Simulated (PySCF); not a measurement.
PySCF was given this input for the anion CH₂N(CH₃)₂⁻, with the C4–H11 bond stretched to 1.5 times its length:
```python
from pyscf import gto, scf

mol = gto.M(
    atom='''
N     0.00154641    0.02985114    0.37852189
C    -0.00224884    1.46958385   -0.20189574
C     1.17444159   -0.65283405   -0.08441976
C    -1.17384969   -0.65508514   -0.07464857
H     0.88375483    1.93722288    0.34779325
H    -0.88454234    1.93552778    0.35515110
H     1.24642441   -0.71913899   -1.19419213
H     1.20514183   -1.68270458    0.31276513
H     2.05914801   -0.11968068    0.26925121
H    -1.25493808   -0.72153682   -1.18378401
H    -2.49797937    0.14210346    0.46688944
H    -1.19926907   -1.68500947    0.32276984
''',
    basis='6-31g',
    charge=-1,
    verbose=5,
)

mf = scf.RHF(mol)
mf.kernel()
mo_i, mo_e, stable_i, stable_e = mf.stability(internal=True, external=True, return_status=True, nroots=6, tol=1e-6)
print('internally stable:', stable_i, ' externally stable:', stable_e)
if not stable_e:
    umf = mf.to_uhf() if not hasattr(mf, 'xc') else mf.to_uks()
    umf.scf_summary = {}
    umf.kernel(umf.make_rdm1(mo_e, umf.mo_occ))
```

Problem. What does this run give for the Mulliken (on the basis functions themselves) charges in atom order, number of basis functions, nuclear repulsion energy, HOMO-LUMO gap, HOMO energy, total energy?

Solution. 
* **Mulliken (on the basis functions themselves) charges in atom order**: N1 -0.64, C2 -0.41, C3 -0.19, C4 -0.06, H5 -0.05, H6 -0.03, H7 0.08, H8 0.07, H9 0.13, H10 0.10, H11 -0.08, H12 0.08
* **number of basis functions**: 52
* **nuclear repulsion energy**: 127.4657 Eh
* **HOMO-LUMO gap**: 9.49 eV (set by the basis: 6-31G has no diffuse functions, so the anion's empty levels lie far too high)
* **HOMO energy**: -0.40 eV
* **total energy**: -172.3874 Eh
